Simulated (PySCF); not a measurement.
**Electric field gradients and quadrupole coupling constants**

C7H10SSi.
Geometry (GFN2-xTB, Å), atoms numbered from 1 in this order:
```xyz
19
C7H10SSi angstrom
C     -4.545   -0.797   -0.205
C     -3.377   -0.913    0.396
C     -2.446    0.237    0.654
C     -1.164    0.012    0.015
C     -0.112   -0.202   -0.530
C      1.119   -0.426   -1.169
C      2.301   -0.036   -0.684
S      2.486    0.817    0.841
Si     4.623    1.054    0.891
H     -4.915    0.155   -0.553
H     -5.187   -1.645   -0.374
H     -3.019   -1.877    0.731
H     -2.281    0.345    1.732
H     -2.879    1.167    0.274
H      1.080   -0.948   -2.118
H      3.215   -0.230   -1.222
H      5.017    1.816   -0.290
H      4.853    1.758    2.138
H      5.222   -0.277    0.855
```

Field gradients from the PBE0/pcSseg-1 density (PySCF, non-relativistic), principal values in atomic units, ordered |Vxx| ≤ |Vyy| ≤ |Vzz|:

```
atom      Vxx      Vyy     Vzz
  S8  -0.0339  -1.9176  1.9514
```

Q: Find the asymmetry η = (Vxx − Vyy)/Vzz and the couplings χ = eQV/h (234.96 MHz × Q in barn × V in au), with Q(33S) = −0.0678 b.

A: 
```tsv
atom	environment	nucleus	η	χzz (MHz)	χxx (MHz)	χyy (MHz)
S8	sulfur bonded to C and Si	33S	0.97	-31.09	0.54	30.55
```

At S8 η is above 0.9: Vyy and Vzz are nearly equal in size and opposite in sign, so a small change could swap them and flip the sign of χzz. The tensor is traceless: Vxx + Vyy + Vzz = 0.

Q: What is Vzz at S8 in SI units (1 au = 9.71736 × 10²¹ V/m²)?

A: 1.9514 au = 18.963 × 10²¹ V/m².

Q: And the gradient at the other heavy atoms, for which no coupling is worked out here?

A: 
```json
{"atom": "C1", "environment": "terminal =CH2 carbon", "Vzz (au)": "0.293", "η": "0.43"}
{"atom": "C2", "environment": "alkene CH carbon", "Vzz (au)": "0.309", "η": "0.74"}
{"atom": "C3", "environment": "allylic carbon", "Vzz (au)": "0.116", "η": "0.60"}
{"atom": "C4", "environment": "alkyne carbon", "Vzz (au)": "-0.269", "η": "0.05"}
{"atom": "C5", "environment": "alkyne carbon", "Vzz (au)": "-0.246", "η": "0.13"}
{"atom": "C6", "environment": "alkene CH carbon", "Vzz (au)": "0.166", "η": "0.90"}
{"atom": "C7", "environment": "alkene CH carbon", "Vzz (au)": "-0.288", "η": "0.11"}
{"atom": "Si9", "environment": "SiH3 silicon", "Vzz (au)": "0.586", "η": "0.10"}
```

Were the hydrogens deuterons (Q(2H) = 0.00286 b), χzz would run from 110 kHz (H19 and H17) to 227 kHz (H11).

Geometry: GFN2-xTB, one conformer, isolated molecule. GFN2-xTB bond lengths can be off by several hundredths of an ångström, more for odd bonds, and the gradients follow them. With so small a basis the couplings can be 20 % off.

The PBE0/pcSseg-1 NMR shielding run behind this (19 atoms in its input) took 80 s of wall time on one thread of Arm Neoverse N1, with a peak memory of 0.89 GiB. The host was shared with other jobs.
